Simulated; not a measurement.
All-electron atom: the thorium ion Th2+ in [Rn] 5f1 6d1. Calculated with a radial shooting solver on a logarithmic mesh with Libxc functionals: scalar-relativistic Kohn-Sham, LDA (Slater exchange, Perdew-Wang correlation), spin-polarised, spherical densities, finite nucleus; open shells are filled with parallel spins first (spin-orbit coupling, left out, can overturn this in heavy ions); Fermi nuclear charge, rms radius 5.7848 fm.

Normalised radial functions P(r) = r R(r), r in bohr:

```
   r/bohr * 6d up (the largest magnitude, 0.667, reaches the edge; | marks zero)
 0.001034                             *
 0.001413                             *
  0.00193                             *
 0.002616                             *
 0.003574                             *
 0.004844                             *
 0.006617                             *
  0.00904                             *
  0.01225                             *
  0.01674                             *
  0.02287                             |*
  0.03099                             | *
  0.04234                             |  *
  0.05784                             |   *
  0.07839                             |    *
   0.1071                             |    *
   0.1451                             | *
   0.1983                         *   |
   0.2709                     *       |
   0.3671                        *    |
   0.5015                             |    *
   0.6852                             |           *
   0.9286                             |       *
    1.269                       *     |
    1.733        *                    |
    2.349  *                          |
    3.209      *                      |
    4.349                *            |
    5.941                        *    |
    8.117                            *|
```

6d up: eigenvalue -14.293 eV, 3 radial nodes at r = 0.160, 0.431, 1.13 bohr, <r> = 2.85 bohr, 90 % of the charge inside 4.21 bohr.

Run time: the calculation behind this took 0.46 s of wall time on one thread (processor not recorded).
